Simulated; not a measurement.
# Nudged elastic band run: Cl4Ge2H4

Input:

```yaml
crystal:
  periodic: [false, false, false]
  atoms:
    - { symbol: Ge, position_ang: [-0.159152, -0.199707, 0.202357] }
    - { symbol: Ge, position_ang: [-0.044763, -0.333271, 2.651492] }
    - { symbol: H, position_ang: [-0.68193, -1.705297, 2.984328] }
    - { symbol: H, position_ang: [1.43452, -0.270892, 3.076215] }
    - { symbol: H, position_ang: [-0.890643, 0.82733, 3.218314] }
    - { symbol: Cl, position_ang: [1.549989, -1.115915, -0.778813] }
    - { symbol: Cl, position_ang: [-0.295877, 1.859703, -0.58805] }
    - { symbol: Cl, position_ang: [-1.947552, -1.186558, -0.547776] }
    - { symbol: Cl, position_ang: [2.004846, 2.725839, 2.011018] }
    - { symbol: H, position_ang: [1.204262, 2.673167, 0.973316] }
basis:
  gaussian: { orbitals: def2-SVP }
hamiltonian:
  xc: pbe
neb:
  order_check: false
  images: 7
  f_tol: 0.03
  max_iterations: 60
  final_atoms:
    - { symbol: Ge, position_ang: [0.96731666, 0.31857675, -0.87784082] }
    - { symbol: Ge, position_ang: [-0.53133728, 0.33773778, 3.51950029] }
    - { symbol: H, position_ang: [-1.73469364, -0.60349849, 3.77921556] }
    - { symbol: H, position_ang: [0.74015418, -0.50750368, 3.2662192] }
    - { symbol: H, position_ang: [-0.31129439, 1.24838587, 4.75320425] }
    - { symbol: Cl, position_ang: [1.85864, -0.0646792, -2.79489276] }
    - { symbol: Cl, position_ang: [-0.49762769, 1.87948698, -1.06783834] }
    - { symbol: Cl, position_ang: [0.01832096, -1.47536457, -0.16371919] }
    - { symbol: Cl, position_ang: [2.49239502, 0.9259635, 0.51003935] }
    - { symbol: H, position_ang: [-0.82817383, 1.21529404, 2.27851347] }
  initial_path:
    images:
      - { positions_ang: [[-0.159152, -0.199707, 0.202357], [-0.044763, -0.333271, 2.651492], [-0.68193, -1.705297, 2.984328], [1.43452, -0.270892, 3.076215], [-0.890643, 0.82733, 3.218314], [1.549989, -1.115915, -0.778813], [-0.295877, 1.859703, -0.58805], [-1.947552, -1.186558, -0.547776], [2.004846, 2.725839, 2.011018], [1.204262, 2.673167, 0.973316]] }
      - { positions_ang: [[-0.13161584, -0.13001763, 0.149709], [-0.02609036, -0.26727606, 2.67277559], [-0.85258568, -1.39948378, 3.05644349], [1.34619852, -0.48404641, 3.09910841], [-0.56354351, 0.94898433, 3.24338476], [1.66778049, -0.82448672, -0.78661783], [-0.484928, 1.88511007, -0.5956246], [-1.75502904, -1.30352225, -0.61336953], [1.84439404, 2.53979305, 1.72078078], [1.12911939, 2.30934438, 1.25581093]] }
      - { positions_ang: [[-0.10407969, -0.06032826, 0.097061], [-0.00741772, -0.20128111, 2.69405919], [-1.02324137, -1.09367055, 3.12855898], [1.25787704, -0.69720082, 3.12200182], [-0.23644401, 1.07063866, 3.26845552], [1.78557198, -0.53305845, -0.79442266], [-0.67397899, 1.91051715, -0.60319921], [-1.56250608, -1.42048649, -0.67896307], [1.68394208, 2.3537471, 1.43054357], [1.05397677, 1.94552176, 1.53830586]] }
      - { positions_ang: [[-0.07654353, 0.00936111, 0.04441299], [0.01125492, -0.13528617, 2.71534278], [-1.19389705, -0.78785733, 3.20067448], [1.16955556, -0.91035523, 3.14489523], [0.09065548, 1.192293, 3.29352629], [1.90336347, -0.24163017, -0.80222749], [-0.86302999, 1.93592422, -0.61077381], [-1.36998313, -1.53745074, -0.7445566], [1.52349011, 2.16770116, 1.14030635], [0.97883416, 1.58169915, 1.82080079]] }
      - { positions_ang: [[-0.04900737, 0.07905048, -0.00823501], [0.02992756, -0.06929122, 2.73662637], [-1.36455274, -0.4820441, 3.27278997], [1.08123409, -1.12350964, 3.16778863], [0.41775497, 1.31394733, 3.31859705], [2.02115497, 0.04979811, -0.81003232], [-1.05208099, 1.96133129, -0.61834841], [-1.17746017, -1.65441499, -0.81015014], [1.36303815, 1.98165521, 0.85006913], [0.90369154, 1.21787653, 2.10329572]] }
      - { positions_ang: [[0.20507363, 0.13893205, -0.22563646], [-0.11038865, 0.03246603, 2.93234485], [-1.45708796, -0.5124077, 3.39939636], [0.99596411, -0.96950815, 3.19239628], [0.23549263, 1.29755697, 3.67724885], [1.98052622, 0.02117878, -1.30624743], [-0.91346766, 1.94087022, -0.73072089], [-0.87851488, -1.60965238, -0.6485424], [1.64537737, 1.71773228, 0.76506169], [0.4707252, 1.21723091, 2.14710016]] }
      - { positions_ang: [[0.45915464, 0.19881362, -0.44303792], [-0.25070486, 0.13422328, 3.12806333], [-1.54962319, -0.5427713, 3.52600276], [0.91069413, -0.81550666, 3.21700392], [0.05323029, 1.2811666, 4.03590065], [1.93989748, -0.00744055, -1.80246254], [-0.77485434, 1.92040914, -0.84309338], [-0.5795696, -1.56488978, -0.48693466], [1.92771659, 1.45380936, 0.68005424], [0.03775885, 1.21658529, 2.1909046]] }
      - { positions_ang: [[0.71323565, 0.25869519, -0.66043937], [-0.39102107, 0.23598053, 3.32378181], [-1.64215841, -0.57313489, 3.65260916], [0.82542416, -0.66150517, 3.24161156], [-0.12903205, 1.26477624, 4.39455245], [1.89926874, -0.03605987, -2.29867765], [-0.63624101, 1.89994806, -0.95546586], [-0.28062432, -1.52012717, -0.32532693], [2.21005581, 1.18988643, 0.59504679], [-0.39520749, 1.21593967, 2.23470904]] }
      - { positions_ang: [[0.96731666, 0.31857675, -0.87784082], [-0.53133728, 0.33773778, 3.51950029], [-1.73469364, -0.60349849, 3.77921556], [0.74015418, -0.50750368, 3.2662192], [-0.31129439, 1.24838587, 4.75320425], [1.85864, -0.0646792, -2.79489276], [-0.49762769, 1.87948698, -1.06783834], [0.01832096, -1.47536457, -0.16371919], [2.49239502, 0.9259635, 0.51003935], [-0.82817383, 1.21529404, 2.27851347]] }
```

Launched with:

```bash
$ dft run input.yaml --threads 4 --pin off --max-ram 5120MiB --backend cpu --events-out ev --progress --plain --runs-dir out
```

Output, in part (warnings, iteration lines, the closing report on the highest movable image, with atoms numbered from 0):

```
NEB end point (image 0): max|allowed force component| = 2.282e-2 eV/Å (the criterion of neb.relax_end_points is 1.000e-2)
NEB end point (image 8): max|allowed force component| = 2.284e-2 eV/Å (the criterion of neb.relax_end_points is 1.000e-2)
NEB iter   1: max|band force component| = 7.750e1 eV/Å  barrier→ = 15.4232 eV  barrier← = 15.4937 eV  Δτ_max = 0.2000 Å  (254 SCF iters)
NEB iter   2: max|band force component| = 2.401e1 eV/Å  barrier→ = 3.9101 eV  barrier← = 3.9805 eV  Δτ_max = 0.2000 Å  (221 SCF iters)
NEB iter   3: max|band force component| = 1.396e1 eV/Å  barrier→ = 2.1919 eV  barrier← = 2.2624 eV  Δτ_max = 0.1996 Å  (201 SCF iters)
NEB iter   4: max|band force component| = 5.830e0 eV/Å  barrier→ = 1.8861 eV  barrier← = 1.9565 eV  Δτ_max = 0.2000 Å  (202 SCF iters)
NEB iter   5: max|band force component| = 2.197e0 eV/Å  barrier→ = 1.6209 eV  barrier← = 1.6913 eV  Δτ_max = 0.1993 Å  (202 SCF iters)
NEB iter   6: max|band force component| = 1.189e0 eV/Å  barrier→ = 1.4481 eV  barrier← = 1.5186 eV  Δτ_max = 0.1980 Å  (196 SCF iters)
NEB iter   7: max|band force component| = 9.538e-1 eV/Å  barrier→ = 1.3968 eV  barrier← = 1.4673 eV  Δτ_max = 0.1967 Å  (196 SCF iters)
NEB iter   8: max|band force component| = 9.527e-1 eV/Å  barrier→ = 1.5222 eV  barrier← = 1.5927 eV  CI = image 4  Δτ_max = 0.1947 Å  (192 SCF iters)
NEB iter   9: max|band force component| = 8.154e-1 eV/Å  barrier→ = 1.6088 eV  barrier← = 1.6792 eV  CI = image 4  Δτ_max = 0.1999 Å  (183 SCF iters)
NEB iter  10: max|band force component| = 1.068e0 eV/Å  barrier→ = 2.0731 eV  barrier← = 2.1436 eV  CI = image 4  Δτ_max = 0.1024 Å  (193 SCF iters)
NEB iter  11: max|band force component| = 7.145e-1 eV/Å  barrier→ = 2.0551 eV  barrier← = 2.1256 eV  CI = image 4  Δτ_max = 0.2000 Å  (179 SCF iters)
NEB iter  12: max|band force component| = 4.690e-1 eV/Å  barrier→ = 2.0479 eV  barrier← = 2.1184 eV  CI = image 4  Δτ_max = 0.1418 Å  (186 SCF iters)
NEB iter  13: max|band force component| = 1.589e-1 eV/Å  barrier→ = 2.0261 eV  barrier← = 2.0965 eV  CI = image 4  Δτ_max = 0.0472 Å  (179 SCF iters)
NEB iter  14: max|band force component| = 7.834e-2 eV/Å  barrier→ = 2.0205 eV  barrier← = 2.0909 eV  CI = image 4  Δτ_max = 0.0601 Å  (183 SCF iters)
NEB iter  15: max|band force component| = 5.194e-2 eV/Å  barrier→ = 2.0170 eV  barrier← = 2.0874 eV  CI = image 4  Δτ_max = 0.0812 Å  (181 SCF iters)
NEB iter  16: max|band force component| = 6.310e-2 eV/Å  barrier→ = 2.0122 eV  barrier← = 2.0826 eV  CI = image 4  Δτ_max = 0.0404 Å  (179 SCF iters)
NEB iter  17: max|band force component| = 8.661e-2 eV/Å  barrier→ = 2.0094 eV  barrier← = 2.0798 eV  CI = image 4  Δτ_max = 0.0201 Å  (177 SCF iters)
NEB iter  18: max|band force component| = 7.070e-2 eV/Å  barrier→ = 2.0082 eV  barrier← = 2.0786 eV  CI = image 4  Δτ_max = 0.0201 Å  (180 SCF iters)
NEB iter  19: max|band force component| = 4.859e-2 eV/Å  barrier→ = 2.0071 eV  barrier← = 2.0776 eV  CI = image 4  Δτ_max = 0.0201 Å  (176 SCF iters)
NEB iter  20: max|band force component| = 2.953e-2 eV/Å  barrier→ = 2.0062 eV  barrier← = 2.0767 eV  CI = image 4  Δτ_max = 0.0201 Å  (177 SCF iters)
NEB iter  21: max|band force component| = 4.389e-2 eV/Å  barrier→ = 2.0056 eV  barrier← = 2.0761 eV  CI = image 4  Δτ_max = 0.0201 Å  (29 SCF iters)
NEB iter  22: max|band force component| = 5.506e-2 eV/Å  barrier→ = 2.0051 eV  barrier← = 2.0756 eV  CI = image 4  Δτ_max = 0.0201 Å  (177 SCF iters)
NEB iter  23: max|band force component| = 5.059e-2 eV/Å  barrier→ = 2.0048 eV  barrier← = 2.0752 eV  CI = image 4  Δτ_max = 0.0201 Å  (177 SCF iters)
NEB iter  24: max|band force component| = 4.955e-2 eV/Å  barrier→ = 2.0046 eV  barrier← = 2.0750 eV  CI = image 4  Δτ_max = 0.0201 Å  (179 SCF iters)
NEB iter  25: max|band force component| = 5.395e-2 eV/Å  barrier→ = 2.0044 eV  barrier← = 2.0749 eV  CI = image 4  Δτ_max = 0.0201 Å  (177 SCF iters)
NEB iter  26: max|band force component| = 5.538e-2 eV/Å  barrier→ = 2.0043 eV  barrier← = 2.0747 eV  CI = image 4  Δτ_max = 0.0201 Å  (175 SCF iters)
NEB iter  27: max|band force component| = 6.068e-2 eV/Å  barrier→ = 2.0041 eV  barrier← = 2.0745 eV  CI = image 4  Δτ_max = 0.0201 Å  (177 SCF iters)
NEB iter  28: max|band force component| = 7.395e-2 eV/Å  barrier→ = 2.0038 eV  barrier← = 2.0743 eV  CI = image 4  Δτ_max = 0.0403 Å  (178 SCF iters)
NEB iter  29: max|band force component| = 8.374e-2 eV/Å  barrier→ = 2.0035 eV  barrier← = 2.0740 eV  CI = image 4  Δτ_max = 0.0800 Å  (177 SCF iters)
NEB iter  30: max|band force component| = 9.602e-2 eV/Å  barrier→ = 2.0039 eV  barrier← = 2.0744 eV  CI = image 4  Δτ_max = 0.0800 Å  (178 SCF iters)
NEB iter  31: max|band force component| = 1.037e-1 eV/Å  barrier→ = 2.0030 eV  barrier← = 2.0734 eV  CI = image 4  Δτ_max = 0.0800 Å  (177 SCF iters)
NEB iter  32: max|band force component| = 5.917e-2 eV/Å  barrier→ = 2.0028 eV  barrier← = 2.0732 eV  CI = image 4  Δτ_max = 0.1592 Å  (179 SCF iters)
NEB iter  33: max|band force component| = 3.534e-2 eV/Å  barrier→ = 2.0027 eV  barrier← = 2.0732 eV  CI = image 4  Δτ_max = 0.0987 Å  (161 SCF iters)
NEB iter  34: max|band force component| = 2.466e-2 eV/Å  barrier→ = 2.0027 eV  barrier← = 2.0732 eV  CI = image 4  Δτ_max = 0.0000 Å  (353 SCF iters)
Total energy: -163126.46589417 eV, -5994.7870505208 hartree
Atom 0 at     0.247390     0.441191     0.045917 Å, force    -0.000150     0.000442    -0.000848 eV/Å
Atom 1 at     0.036033    -0.075051     2.841779 Å, force    -0.000061     0.001301     0.001176 eV/Å
Atom 2 at    -1.503701    -0.129549     2.857155 Å, force     0.000378    -0.001231     0.000412 eV/Å
Atom 3 at     0.729409    -1.450526     2.841897 Å, force     0.001550    -0.000452    -0.000574 eV/Å
Atom 4 at     0.581480     0.841028     3.974781 Å, force    -0.000083    -0.000941    -0.000674 eV/Å
Atom 5 at     1.973149    -0.127460    -1.128553 Å, force    -0.000385    -0.000182     0.001140 eV/Å
Atom 6 at    -1.277187     1.670232    -0.870319 Å, force     0.000603     0.000148    -0.001168 eV/Å
Atom 7 at    -0.818917    -1.517952     0.061040 Å, force    -0.000973    -0.000191     0.000167 eV/Å
Atom 8 at     1.465491     2.492148     0.889015 Å, force     0.001295    -0.000945     0.000038 eV/Å
Atom 9 at     0.740552     1.130336     1.689691 Å, force    -0.002173     0.002051     0.000330 eV/Å
Dipole moment:    -0.104799    -0.219385     0.557281 e Å
```

It converged. The band force fell under the threshold earlier too, but the program's further tests of the path sent the band on. Neighbouring images differ by up to 1.7 eV, so the band resolves the path poorly. A vibrational analysis at the climbing image gives one clearly imaginary mode, 790i cm⁻¹: a first-order saddle point. The orbitals stay closed-shell, which can raise the energy where a bond breaks towards radicals; this wasn't checked here.

Final band (atoms are numbered from 1 in the order of the input):

| image | path coordinate (Å) | energy (kcal/mol) | Ge1–Ge2 (Å) | Cl9–H10 (Å) | Ge1–Cl9 (Å) |
| --- | --- | --- | --- | --- | --- |
| 0 | 0.00 | 0.0 | 2.46 | 1.31 | 4.06 |
| 1 | 1.72 | 0.7 | 2.46 | 1.31 | 3.89 |
| 2 | 3.44 | 0.7 | 2.45 | 1.31 | 4.04 |
| 3 | 5.16 | 7.1 | 2.46 | 1.30 | 3.61 |
| 4 | 6.88 | 46.2 | 2.85 | 1.74 | 2.53 |
| 5 | 8.47 | 12.8 | 3.87 | 2.34 | 2.18 |
| 6 | 10.06 | -0.7 | 4.73 | 2.85 | 2.15 |
| 7 | 11.65 | -1.4 | 4.84 | 3.34 | 2.15 |
| 8 | 13.24 | -1.6 | 4.65 | 3.77 | 2.15 |

Time of the run: 10 min on 4 threads of Arm Neoverse V1, with other jobs on the host, peak memory 0.29 GiB.
